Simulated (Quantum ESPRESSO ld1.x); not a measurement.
Values are calculated unless marked as measured or tabulated.
Species: a nucleus of charge 91.8 with 89 electrons. Configuration: [Rn] 5f2 6d1. Level of theory: Dirac Kohn-Sham, PBE, spin-unpolarised, spherical densities, point nucleus; open shells are shared between the two j in proportion to 2j + 1 (ld1.x of Quantum ESPRESSO 7.5).

Normalised radial functions P(r) = r R(r) (large component), r in bohr:

r           6d5/2
0.001859   0.0000
0.00252    0.0001
0.003415   0.0002
0.004665   0.0004
0.006323   0.0009
0.008569   0.0020
0.01161    0.0044
0.01574    0.0094
0.0215     0.0198
0.02914    0.0384
0.03949    0.0686
0.05352    0.1094
0.07312    0.1478
0.0991     0.1489
0.1343     0.0739
0.182     -0.0761
0.2467    -0.2067
0.337     -0.1654
0.4568     0.0758
0.619      0.3149
0.8389     0.2814
1.146     -0.0789
1.553     -0.5002
2.105     -0.7096
2.853     -0.6176
3.867     -0.3585
5.282     -0.1242
7.159     -0.0230

6d5/2: eigenvalue -21.227 eV, 3 radial nodes at r = 0.158, 0.421, 1.08 bohr, <r> = 2.57 bohr, 90 % of the charge inside 3.78 bohr.

Time and hardware: the run behind this needed 1.9 s (wall time) on one thread (processor not recorded).
